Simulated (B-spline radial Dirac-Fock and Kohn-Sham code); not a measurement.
## Auger decay of the L3 hole in Es⁴⁺

System: the Es⁴⁺ ion, [Rn] 5f9, inside a Watson sphere of charge -4 and radius 2.4 Å (a model of the Madelung potential; inside it an electron's potential energy is raised by 24.0 eV).

Input file task.json (cfg lists n, l and occupation; rrms is the nuclear radius in fm):

```json
{"items": [{
  "Z": 99,
  "q": 4,
  "cfg": [[1, 0, 2], [2, 0, 2], [2, 1, 6], [3, 0, 2], [3, 1, 6], [3, 2, 10], [4, 0, 2], [4, 1, 6], [4, 2, 10], [4, 3, 14], [5, 0, 2], [5, 1, 6], [5, 2, 10], [5, 3, 9], [6, 0, 2], [6, 1, 6]],
  "A": 252,
  "rrms": 5.8505,
  "watson": [-4, 2.4],
  "do": ["binding", "quiet", "decay"],
  "holes": ["K", "L1", "L2", "L3", "M1", "M2", "M3", "M4", "M5", "N1", "N2", "N3", "N4", "N5", "N6", "N7"]
}]}
```

Run with: `python xray_run.py task.json out`

Model: a relativistic independent-particle model: LDA orbitals of the hole state, radiative multipoles to third order, Auger rates from the Coulomb interaction with a continuum orbital, Dirac-Fock energies. Program: a radial atomic solver. Kinetic energies are configuration averages from the vacuum level; the two-hole energies are estimated from single-hole states.

```csv
transition,kinetic energy (eV),width (meV),share (%)
L3-M1M3,8005.7,158,3.2
L3-M2M3,8413.1,272,5.4
L3-M2M5,9301.3,86.4,1.7
L3-M3M3,9716.2,288,5.8
L3-M3M4,10358.9,330,6.6
L3-M3M5,10615.1,402,8.1
L3-M4M5,11245.7,867,17.4
L3-M5M5,11498.8,532,10.7
L3-M3N2,13329.2,66.8,1.3
L3-M3N3,13690.5,124,2.5
L3-M3N4,13994.4,78.8,1.6
L3-M3N5,14059.5,94.3,1.9
L3-M5N3,14587.3,72.7,1.5
L3-M4N5,14708.0,145,2.9
L3-M5N4,14891.8,176,3.5
L3-M5N5,14958.0,205,4.1
```

The listed channels hold 78 % of the non-radiative rate. Summed by principal shells, of 4.99 eV in all: LMM 61.7 %, LMN 27.7 %, LMO 5.8 %, LNN 2.9 %, LNO 1.2 %, LMP 0.4 %.

Values without a named source are computed, but for edge energies of neutral atoms, which are taken from tables.
